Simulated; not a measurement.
C10H10Ru, that is [RuCp2]+ with one electron more. Total charge 0; triplet. Geometry r2SCAN-D4/def2-SVP, that of the charge +1 doublet; atoms count from 1.

Cartesian coordinates in Å:
```
Ru 0.000 0.000 0.000
C -0.638 -0.206 -2.133
C -0.739 -1.497 -1.534
C 0.563 -1.874 -1.087
C 1.478 -0.816 -1.408
C 0.731 0.223 -2.060
H -1.467 0.362 -2.560
H -1.651 -2.084 -1.423
H 0.812 -2.803 -0.572
H 2.553 -0.815 -1.226
H 1.138 1.152 -2.461
C 0.710 1.534 1.508
C 0.674 0.239 2.108
C -0.681 -0.239 2.071
C -1.482 0.771 1.439
C -0.615 1.862 1.097
H 1.596 2.156 1.374
H 1.533 -0.294 2.519
H -1.044 -1.181 2.483
H -2.560 0.731 1.280
H -0.912 2.779 0.585
```

In the def2 sets Ru takes a core potential; there is no spin–orbit coupling. At PBE0-D4/def2-TZVP a singlet of charge 0 lies 2.82 eV below the triplet at the same geometry.

Q: Estimate the Mulliken populations from the PBE0/def2-TZVP orbitals of the program.

A: 
```csv
atom,charge (e),spin (α − β),d electrons
Ru1,0.61,1.64,6.52
C2,-0.18,-0.05,–
C3,-0.18,0.18,–
C4,-0.18,-0.04,–
C5,-0.21,0.05,–
C6,-0.21,0.05,–
H7,0.13,0.00,–
H8,0.13,-0.01,–
H9,0.13,0.00,–
H10,0.13,0.00,–
H11,0.13,0.00,–
C12,-0.18,0.18,–
C13,-0.18,-0.04,–
C14,-0.21,0.04,–
C15,-0.21,0.06,–
C16,-0.17,-0.04,–
H17,0.13,-0.01,–
H18,0.13,0.00,–
H19,0.13,0.00,–
H20,0.13,0.00,–
H21,0.13,0.00,–
```
Mulliken values and Mayer orders depend strongly on the basis.

Q: Where does the spin sit?

A: Summed by element: Ru 1.64, C 0.38, H -0.02, of 2 unpaired in all. Largest on single atoms: Ru1 1.64, C3 0.18, C12 0.18.

Q: And the Mayer bond orders between bonded heavy atoms (over 0.3)?

A: Ru1–C2 0.42 (2.24 Å); Ru1–C4 0.41 (2.24 Å); Ru1–C5 0.37 (2.20 Å); Ru1–C6 0.37 (2.20 Å); Ru1–C13 0.42 (2.23 Å); Ru1–C14 0.38 (2.19 Å); Ru1–C15 0.35 (2.20 Å); Ru1–C16 0.41 (2.25 Å); C2–C3 1.28 (1.43 Å); C2–C6 1.20 (1.44 Å); C3–C4 1.28 (1.43 Å); C4–C5 1.19 (1.44 Å); C5–C6 1.29 (1.44 Å); C12–C13 1.28 (1.43 Å); C12–C16 1.28 (1.43 Å); C13–C14 1.19 (1.44 Å); C14–C15 1.29 (1.44 Å); C15–C16 1.20 (1.43 Å).
